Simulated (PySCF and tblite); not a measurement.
The numbers below are computed, except where a source is named.
System: C4H6F2S, numbered as in [F:1][C:2]1([F:3])[CH2:4][CH2:5][S:6][CH2:7]1.

Geometries: B3LYP-D3(BJ)/def2-SVP; energies: CAM-B3LYP/pcSseg-1 + D3(BJ); zero-point and thermal terms from GFN2-xTB harmonic modes (soft modes blended into free rotors). Rate constants are transition-state-theory values, counting equivalent paths, without tunnelling. (PySCF 2.14 with density fitting, tblite 0.8.)

(1) What barrier does the inversion of the 5-membered ring (2–4–5–6–7) meet, and how fast is it at 298 K?

Answers

(1) The electronic barrier is 2.3 kcal/mol and ΔG‡(298 K) 2.6 kcal/mol, over a C1 saddle (between envelope and twist) with an imaginary mode of 98i cm⁻¹ (GFN2-xTB). With 2 equivalent paths, k is 1.5×10¹¹ s⁻¹, a mean lifetime of the start of 6.6 ps against this motion.

Run time: the run behind this (13 atoms in its input) took 3.3 min on one thread of Intel Xeon Platinum 8488C, with a peak memory of 0.8 GiB. The host was shared, so the time is rough.
